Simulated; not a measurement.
Series: cubic cages (RSiO1.5)8. Isolated molecules, 0 K electronic values unless said otherwise. Each species was relaxed from one start; no search for lower structures was made at this level. Multiplicities of some members were assumed.

The HOMO–LUMO gap from two functionals at the same geometries (PBE-D3(BJ)/def2-SVP), both: PBE-D3(BJ)/def2-SVP and PBE0-D3(BJ)/def2-SVP.

```csv
species,PBE-D3(BJ)/def2-SVP (eV)
R = H,6.83
R = Cl ((ClSiO1.5)8 cube),6.26
R = CH3 ((CH3SiO1.5)8 cube),6.47
R = C2H5 ((C2H5SiO1.5)8 cube),6.40
R = CF3 ((CF3SiO1.5)8 cube),6.67
R = SiH3,6.16
```

What does PBE0-D3(BJ)/def2-SVP give for each?


- R = H: 9.39
- R = Cl ((ClSiO1.5)8 cube): 8.76
- R = CH3 ((CH3SiO1.5)8 cube): 9.04
- R = C2H5 ((C2H5SiO1.5)8 cube): 8.95
- R = CF3 ((CF3SiO1.5)8 cube): 9.15
- R = SiH3: 8.30
Over these rows, drawn at random from the members with no instability flagged (it was tested for open shells, ions and some series alone), PBE minus PBE0-D3(BJ): mean -2.47 eV, from -2.57 eV to -2.14 eV.
